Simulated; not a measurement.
C8H18O (`CC(C)COC(C)(C)C`). Charge 0, multiplicity 1. The structure was optimised at the PBE0-D4/def2-TZVP level. It is one conformer, not always the lowest.

```xyz
27

C    -1.848    0.751    1.755
C    -0.335    0.783    1.900
C     0.137    2.084    2.530
C     0.351    0.580    0.561
O     0.014   -0.691    0.069
C     0.363   -0.997   -1.281
C     1.852   -0.785   -1.529
C     0.014   -2.468   -1.422
C    -0.469   -0.168   -2.253
H    -2.191    1.580    1.127
H    -2.176   -0.181    1.294
H    -2.338    0.846    2.727
H    -0.029   -0.051    2.544
H    -0.324    2.234    3.509
H    -0.133    2.941    1.905
H     1.222    2.097    2.665
H     1.439    0.673    0.690
H     0.032    1.376   -0.128
H     2.126    0.271   -1.482
H     2.122   -1.152   -2.521
H     2.442   -1.330   -0.789
H     0.219   -2.820   -2.435
H     0.598   -3.063   -0.718
H    -1.045   -2.624   -1.206
H    -1.533   -0.296   -2.041
H    -0.230    0.896   -2.192
H    -0.280   -0.488   -3.280
```

Q: What is the dipole moment at ωB97M-V/def2-TZVPP? (Estimate.)

A: Computed: 1.04 D, with components (0.57, 0.50, -0.72) D in this frame, pointing from negative to positive charge.

Q: And with PBE, r2SCAN, B3LYP? (Estimate.)

A: The calculation gave: PBE 0.95 D, r2SCAN 0.98 D, B3LYP 1.03 D.

Q: Give the Mulliken charges with ωB97M-V, r2SCAN, B3LYP in def2-TZVPP. (Best estimate.)

A: the program gave:
```json
{"atom": "C1", "ωB97M-V": "-0.31", "r2SCAN": "-0.18", "B3LYP": "-0.27"}
{"atom": "C2", "ωB97M-V": "-0.06", "r2SCAN": "0.18", "B3LYP": "0.08"}
{"atom": "C3", "ωB97M-V": "-0.32", "r2SCAN": "-0.18", "B3LYP": "-0.27"}
{"atom": "C4", "ωB97M-V": "-0.05", "r2SCAN": "0.02", "B3LYP": "0.01"}
{"atom": "O5", "ωB97M-V": "-0.30", "r2SCAN": "-0.34", "B3LYP": "-0.35"}
{"atom": "C6", "ωB97M-V": "0.10", "r2SCAN": "0.39", "B3LYP": "0.33"}
{"atom": "C7", "ωB97M-V": "-0.34", "r2SCAN": "-0.22", "B3LYP": "-0.30"}
{"atom": "C8", "ωB97M-V": "-0.29", "r2SCAN": "-0.16", "B3LYP": "-0.26"}
{"atom": "C9", "ωB97M-V": "-0.32", "r2SCAN": "-0.23", "B3LYP": "-0.30"}
{"atom": "H10", "ωB97M-V": "0.09", "r2SCAN": "0.03", "B3LYP": "0.06"}
{"atom": "H11", "ωB97M-V": "0.11", "r2SCAN": "0.06", "B3LYP": "0.09"}
{"atom": "H12", "ωB97M-V": "0.10", "r2SCAN": "0.04", "B3LYP": "0.08"}
{"atom": "H13", "ωB97M-V": "0.07", "r2SCAN": "-0.02", "B3LYP": "0.03"}
{"atom": "H14", "ωB97M-V": "0.11", "r2SCAN": "0.05", "B3LYP": "0.08"}
{"atom": "H15", "ωB97M-V": "0.10", "r2SCAN": "0.04", "B3LYP": "0.07"}
{"atom": "H16", "ωB97M-V": "0.10", "r2SCAN": "0.04", "B3LYP": "0.08"}
{"atom": "H17", "ωB97M-V": "0.10", "r2SCAN": "0.04", "B3LYP": "0.07"}
{"atom": "H18", "ωB97M-V": "0.10", "r2SCAN": "0.03", "B3LYP": "0.05"}
{"atom": "H19", "ωB97M-V": "0.11", "r2SCAN": "0.05", "B3LYP": "0.08"}
{"atom": "H20", "ωB97M-V": "0.11", "r2SCAN": "0.05", "B3LYP": "0.08"}
{"atom": "H21", "ωB97M-V": "0.12", "r2SCAN": "0.06", "B3LYP": "0.09"}
{"atom": "H22", "ωB97M-V": "0.09", "r2SCAN": "0.04", "B3LYP": "0.07"}
{"atom": "H23", "ωB97M-V": "0.11", "r2SCAN": "0.05", "B3LYP": "0.08"}
{"atom": "H24", "ωB97M-V": "0.11", "r2SCAN": "0.05", "B3LYP": "0.08"}
{"atom": "H25", "ωB97M-V": "0.12", "r2SCAN": "0.06", "B3LYP": "0.09"}
{"atom": "H26", "ωB97M-V": "0.11", "r2SCAN": "0.05", "B3LYP": "0.08"}
{"atom": "H27", "ωB97M-V": "0.11", "r2SCAN": "0.05", "B3LYP": "0.08"}
```

B3LYP here is the variant with VWN-RPA as its local correlation; programs differ in this.

Wall times of runs on this molecule (27 atoms): B97M-V/def2-TZVPP single point, 3.3 s; PBE0-D4/def2-TZVPP single point, 8.5 s; wB97M-V/def2-TZVPP single point, 9 s; PBE0-D4/def2-TZVP relaxation, 27 s. They ran on one NVIDIA H100 GPU, with 4 threads of AMD EPYC 7R13. The hosts and some GPUs were shared, so the times are rough. The program was a development build.
